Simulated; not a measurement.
Reactions of `BS[SiH2]OC`.

Computed with an electronic-structure code on PBE0-D4/def2-TZVP structures; ΔE is electronic, products minus reactants. CCSD(T)/CBS is the MP2 limit (def2-TZVPP, def2-QZVPP) plus CCSD(T) − MP2 in def2-TZVPP, frozen cores. This one scheme is used for every species. Scalar relativity is left out up to krypton. One conformer a species, not always the lowest. Close contacts that the SMILES don't draw, and that count in the energies: S···B 2.13 Å in `CB[SiH](O)S`.

(1) Order these by ΔE at CCSD(T)/CBS, lowest first. (An estimate is asked.)
A. `BS[SiH2]OC` + `O[SiH2][NH][ZnH]` → `CO[SiH2]N[SiH2]O` + `B[S][ZnH]`
B. `BS[SiH2]OC` → `BO[SiH2]SC`
C. `BS[SiH2]OC` + `[SiH3][SiH3]` → `BS[SiH2][SiH2][SiH3]` + CH₃OH
D. `BS[SiH2]OC` + `C[SiH2]N` → `BS[SiH2][SiH2]C` + `CON`
E. `BS[SiH2]OC` → `BS` + `CO[SiH]`
F. `BS[SiH2]OC` → `CB[SiH](O)S`
G. `BS[SiH2]OC` + `B[NH][AlH2]` → `BN[SiH2]OC` + `B[S][AlH2]`
H. `BS[SiH2]OC` → `OBCS[SiH3]`

Largest T1 diagnostic: 0.017, for `B[S][ZnH]`.

Answers

(1) B (-20.4 kcal/mol), A (-15.0 kcal/mol), G (-3.7 kcal/mol), H (-0.1 kcal/mol), F (+4.0 kcal/mol), C (+21.2 kcal/mol), E (+57.6 kcal/mol), D (+86.9 kcal/mol).

Wall-clock times of runs on species here: PBE0-D4/def2-TZVP vibrational analysis (12 runs), 8 s to 5.7 min each. They ran on 2 to 4 threads of various AMD EPYC, Arm Neoverse and Intel Xeon processors (where recorded). Some shared hosts; development build.
